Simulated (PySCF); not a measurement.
## Assigning NMR signals

Atom-mapped SMILES (the numbers label the heavy atoms): `[CH3:1][CH2:2][O:3]/[C:4](=[CH:5]\[SiH2:6][F:7])[SiH2:8][SiH3:9]`; H(Xn) means a hydrogen on atom n.

PySCF 2.14.0 with density-fitted response routines calculation with GIAO PBE0/pcSseg-1 shieldings and GFN2-xTB geometry; no solvent model, one computed conformer, non-relativistic, equivalent nuclei averaged.

Shifts are taken against calculated references (same method and geometry level): TMS for 13C and 1H.

Problem. Assign these signals to the numbered atoms. 13C{1H} NMR (computed): δ 179.8, 122.7, 70.2, 17.8.

Solution. 
```tsv
δ (ppm)	atoms	environment	reason
179.8	C4	alkene carbon bearing oxygen	an sp2 carbon further deshielded by the attached heteroatom
122.7	C5	β carbon of an enol-ether or enamine type C=C	–
70.2	C2	sp3 CH2 bonded to O	deshielded by the electronegative neighbour
17.8	C1	methyl carbon	a saturated carbon with 1 carbon neighbour and no heteroatom attached
```

Problem. Assign these signals to the numbered atoms. 1H NMR (400 MHz, computed): δ 5.53 (m, 2H), 5.46 (m, 1H), 4.35 (q, 2H), 4.03 (q, 2H), 3.58 (t, 3H), 1.36 (t, 3H).

Solution. 
| δ (ppm) | atoms | environment | reason |
| --- | --- | --- | --- |
| 5.53 | H(Si6) | hydrogen on a silicon bonded to C, F | – |
| 5.46 | H(C5) | hydrogen on a β carbon of an enol-ether or enamine type C=C | a vinylic proton, deshielded by the sp2 carbon and the C=C anisotropy |
| 4.35 | H(Si8) | hydrogen on a silicon bonded to C, Si | – |
| 4.03 | H(C2) | hydrogen on an sp3 CH2 bonded to O | its carbon carries O, which withdraws density |
| 3.58 | H(Si9) | hydrogen on a silicon bonded to Si | – |
| 1.36 | H(C1) | hydrogen on a methyl carbon | – |

H(Si6) and H(C5) lie closer than the usual error of such a calculation, so a measured spectrum could show them in the other order.

Splittings by 19F in the carbon and heteronuclear signals aren't shown, as no couplings were computed. Shifts are as computed. Against solution values, carbons near 30 ppm lie about +3 ppm off and those near 130 ppm about +5 ppm. Of 1211 compounds with measured shifts, 218 miss one by over three times the rms of a fit or turn the order of signals round; such compounds aren't used in these exercises. No couplings were computed; multiplicities are counted from neighbouring protons, with m where these are inequivalent, close in shift, in a saturated or five-membered ring or joined by F or P, and br s for small geminal =CH2 splittings.

Timing: the PBE0/pcSseg-1 NMR shielding run behind this (22 atoms in its input) took 53 s of wall time on one thread of Arm Neoverse V1, with a peak memory of 1.1 GiB. The host was shared with other jobs, which can slow a run.
